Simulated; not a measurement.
The numbers below are computed, except where a source is named.
Q: Spin polarisation of the 5d2 shell in neutral hafnium. Start: [Xe] 4f14 5d(up 1, down 1) 6s2; electrons of 5d are moved from spin down to spin up, other shells keep equal spins. Level of theory: non-relativistic Kohn-Sham, PBE, spin-polarised, spherical densities, point nucleus (a radial shooting solver on a logarithmic mesh with Libxc functionals). Estimate the energy gained and the exchange splitting at a moment of 2 Bohr magnetons.

A: At moment 2 the spin-polarisation energy is -0.558 eV and the 5d exchange splitting 1.112 eV, that is 0.556 eV per Bohr magneton; E = -I m^2/4 would give I = 0.558 eV.

Timing: two timed runs behind this took 0.29 s of wall time each, on one thread (processor not recorded).
